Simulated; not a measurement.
Calculated with an electronic-structure code (gas phase, PBE0-D4/def2-TZVP geometries, no zero-point term in ΔE). CCSD(T)/CBS adds triple-zeta CCSD(T) − MP2 to the extrapolated MP2 energy (def2 sets, frozen cores). DFT in def2-TZVPP. Each species was taken in one conformer, which may not be the lowest.

`[SiH3]B1C[SiH]1[SiH3]` + `F[SiH](F)S` → `F[SiH](F)S[SiH3]` + `[SiH3]B1C[SiH2]1`  (cleavage of the Si–Si bond)

```tsv
species	PBE0-D4 energy (Eh)
`[SiH3]B1C[SiH]1[SiH3]`	-936.37576
`F[SiH](F)S`	-888.40556
`F[SiH](F)S[SiH3]`	-1179.01125
`[SiH3]B1C[SiH2]1`	-645.78632
```

Q: Work out ΔE.

A: ΔE = (-1179.01125) + (-645.78632) − (-936.37576) − (-888.40556) = -0.01625 Eh = -10.2 kcal/mol. CCSD(T)/CBS gives -11.9 kcal/mol.

Largest T1 diagnostic among the species: 0.015.

From PBE to PBE0 (25 % exact exchange), in def2-TZVPP and without D4, ΔE moves by −1.0 kcal/mol.

Wall times of runs on species here: CCSD(T)/def2-TZVPP single point (4 runs), 34 s to 13 min each. They ran on 2 to 4 threads of AMD EPYC 9R45 or Arm Neoverse V2 (where recorded). Some shared hosts; development build.
